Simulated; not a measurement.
`N=C(F)O[SiH3]` + `CBN[SiH3]` → `CBN([SiH3])[SiH3]` + `N=C(O)F`  (ligand exchange at the Si–O bond)

Program: an electronic-structure code. Geometries: PBE0-D4/def2-TZVP. ΔE: electronic, gas phase. CCSD(T)/CBS adds triple-zeta CCSD(T) − MP2 to the extrapolated MP2 energy (def2 sets, frozen cores). One conformer a species, not always the lowest.

```
            species  CCSD(T)/CBS(def2) energy (Eh)
    `N=C(F)O[SiH3]`                     -559.21604
        `CBN[SiH3]`                     -411.50704
`CBN([SiH3])[SiH3]`                     -701.80167
          `N=C(O)F`                     -268.91127
```

Q: Work out ΔE.

A: ΔE = (-701.80167) + (-268.91127) − (-559.21604) − (-411.50704) = 0.01014 Eh = +0.28 eV.

Largest T1 diagnostic among the species: 0.013.

The D4 term adds −0.06 eV with B3LYP and −0.04 eV with PBE0; it sums over pairs of atoms, weighted by their polarisabilities, and B3LYP, whose exchange is more repulsive, gets the larger term. Leaving LDA and LC-ωPBE aside and taking each functional with its dispersion term where it has one, the values, not all of them listed here, spread over 0.12 eV, from revPBE-D4 to B2PLYP. LDA lies −0.04 eV from PBE without D4.

B3LYP here is the variant with VWN-RPA as its local correlation; programs differ in this.

Wall times of runs on species here: PBE0-D4/def2-TZVP vibrational analysis (4 runs), 36 s to 3.5 min each. They ran on 2 threads of various AMD EPYC, Arm Neoverse and Intel Xeon processors, plus one NVIDIA H100 GPU for one of the runs. Shared hosts and GPUs; development build.
